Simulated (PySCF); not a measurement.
This PySCF input asks for the NMR shieldings of `CC#CC1=C[Si@@H](Br)O1`, C5H5BrOSi; the geometry comes from GFN2-xTB.

```python
import basis_set_exchange as bse
import numpy as np
from pyscf import gto, dft
from pyscf.prop import nmr

atoms = """
C    -3.205109    0.496481   -0.291143
C    -1.784502    0.263688   -0.265317
C    -0.600591    0.037227   -0.257066
C     0.779593   -0.174543   -0.231049
C     1.571241   -1.200185   -0.601076
Si    2.983176   -0.141573    0.022025
Br    4.353604    0.776070   -1.434243
O     1.624009    0.826161    0.258561
H    -3.700704   -0.154015    0.429605
H    -3.416330    1.534775   -0.037500
H    -3.597598    0.284645   -1.285589
H     1.310292   -2.155092   -1.006771
H     3.678533   -0.393155    1.260863
"""
names = dict.fromkeys(["C", "Si", "Br", "O", "H"], "pcSseg-1")
basis = {el: gto.basis.parse(bse.get_basis(n, elements=[el], fmt="nwchem")) for el, n in names.items()}
mol = gto.M(atom=atoms, basis=basis, charge=0, verbose=0)
mf = dft.RKS(mol, xc="PBE0")
mf.grids.level = 2
mf.grids.alignment = dft.numint.BLKSIZE   # the property module wants whole blocks of grid points
mf.conv_tol = 1e-9
mf.kernel()

calc = nmr.RKS(mf)   # GIAO
C = mf.mo_coeff
Co = C[:, mf.mo_occ > 0]
resp = mf.gen_response(singlet=True, hermi=2)
def vind(x):   # induced exchange potential for any number of trial vectors
    d = np.einsum("pi,xij,qj->xpq", C, 2 * x.reshape(-1, C.shape[1], Co.shape[1]), Co, optimize=True)
    return np.einsum("xpq,pi,qj->xij", resp(d - d.transpose(0, 2, 1)), C, Co, optimize=True).ravel()
mo1, _ = nmr.rhf.solve_mo1(calc, with_cphf=vind)
sigma = calc.kernel(mo1)
for i, s in enumerate(sigma):   # ppm
    w = np.linalg.eigvalsh((s + s.T) / 2)
    print("%2d %-2s iso %8.1f  s11 %8.1f  s22 %8.1f  s33 %8.1f" % (i, mol.atom_pure_symbol(i), w.mean(), *w))
```

Task: Give the expected output.

Result: 
```
 0 C  iso    181.1  s11    173.0  s22    174.5  s33    195.9
 1 C  iso     81.7  s11     14.9  s22     14.9  s33    215.3
 2 C  iso    108.5  s11     19.9  s22     24.4  s33    281.3
 3 C  iso     22.3  s11    -91.8  s22     61.7  s33     97.2
 4 C  iso     66.1  s11    -21.3  s22     85.5  s33    134.1
 5 Si iso    324.2  s11    284.0  s22    328.4  s33    360.2
 6 Br iso   2515.6  s11   2235.3  s22   2516.6  s33   2794.8
 7 O  iso    165.5  s11     93.6  s22    198.5  s33    204.3
 8 H  iso     29.4  s11     24.4  s22     27.6  s33     36.3
 9 H  iso     29.4  s11     24.3  s22     27.7  s33     36.3
10 H  iso     29.4  s11     24.4  s22     27.7  s33     36.1
11 H  iso     26.3  s11     24.2  s22     26.3  s33     28.5
12 H  iso     25.7  s11     21.1  s22     23.8  s33     32.1
```

These numbers come from an equivalent density-fitted implementation of the same equations, which agrees with the script to about 0.01 ppm for H and up to a few tenths of a ppm for heavy atoms, so last digits may differ.

Relativistic effects, spin–orbit coupling among them, are left out; they matter for Br and for the light atoms bonded to it.

Size and cost of the density-fitted run: 192 basis functions, 73 s wall time on 1 thread of an Arm Neoverse N1, shared host; peak memory 0.79 GiB.
